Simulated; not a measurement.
Reactions of `[OH][Al]([SiH3])[Cl]`.

Computed with an electronic-structure code on PBE0-D4/def2-TZVP structures; ΔE is electronic, products minus reactants. CBS: MP2 limit from def2 TZ/QZ plus the TZ coupled-cluster correction, frozen cores. This one scheme is used for every species. Double bonds are as drawn, so ΔE can hold a change between cis and trans. Each species was taken in one conformer, which may not be the lowest.

**Question.** Order these by ΔE at CCSD(T)/CBS, lowest first. (Estimate.)
A. `[OH][Al]([SiH3])[Cl]` + `Cl[Si]Cl` → `[OH][Al]([Cl])[SiH2]Cl` + `[SiH]Cl`
B. `[OH][Al]([SiH3])[Cl]` + `C#C/C=C/F` → `C#C/C=C\[SiH3]` + `[OH][Al]([F])[Cl]`
C. `[OH][Al]([SiH3])[Cl]` + `B[SiH](O)OC` → `C[O][Al]([OH])[Cl]` + `B[SiH](O)[SiH3]`
D. `[OH][Al]([SiH3])[Cl]` + `N[Si](O)(F)F` → `N[SiH2][Al]([OH])[Cl]` + `O[SiH](F)F`

**Answer.** B (-2.54 eV), C (-0.08 eV), D (+0.43 eV), A (+0.63 eV).

Largest T1 diagnostic: 0.014, for `B[SiH](O)[SiH3]`.

Wall-clock times of runs on species here: PBE0-D4/def2-TZVP vibrational analysis (10 runs), 7.5 s to 2.7 min each. They ran on 2 to 4 threads of various AMD EPYC, Arm Neoverse and Intel Xeon processors (where recorded). Some shared hosts; development build.
